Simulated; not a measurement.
Reactions of C₂H₈OSn (`CC[O][SnH3]`).

Program: an electronic-structure code. Geometries: PBE0-D4/def2-TZVP. ΔE: electronic, gas phase. CCSD(T)/CBS adds triple-zeta CCSD(T) − MP2 to the extrapolated MP2 energy (def2 sets, frozen cores). This one scheme is used for every species. DFT in def2-TZVPP. B3LYP here is the variant with VWN-RPA as its local correlation; programs differ in this. Elements past krypton have def2 core potentials. For Br, I, Sb, Sn outer-core shells are correlated without core-valence functions, which leaves a few kJ/mol of doubt a bond. Scalar relativity is left out up to krypton. Each species was taken in one conformer, which may not be the lowest.

```csv
reaction,B3LYP-D4 (kJ/mol),r2SCAN-D4 (kJ/mol),PBE0-D4 (kJ/mol),CCSD(T)/CBS(def2) (kJ/mol)
`CC[O][SnH3]` + `OBO` → `OB[O][SnH3]` + ethanol,-13,-14,-13,-14
`CC[O][SnH3]` + silanol → `[SiH3][O][SnH3]` + ethanol,-19,-18,-19,-19
`CC[O][SnH3]` → `[SnH4]` + acetaldehyde,86,95,97,105
`CC[O][SnH3]` + H₂O → `OC[O][SnH3]` + CH₄,9,7,12,20
`CC[O][SnH3]` + `[OH][SbH][SiH3]` → `CC[O][SbH][SiH3]` + `[OH][SnH3]`,-3,-2,-3,-2
`CC[O][SnH3]` + HBr → `[Br][SnH3]` + ethanol,-89,-91,-97,-88
`CC[O][SnH3]` + HI → `[SnH3][I]` + ethanol,-95,-97,-106,-98
```

Largest T1 diagnostic: 0.014, for `[OH][SbH][SiH3]`.

Wall times of runs on species here: PBE0-D4/def2-TZVP vibrational analysis (14 runs), 0.8 s to 2.9 min each. They ran on 2 to 4 threads of AMD EPYC 7R13 or Arm Neoverse V1 (where recorded). Some shared hosts; development build.
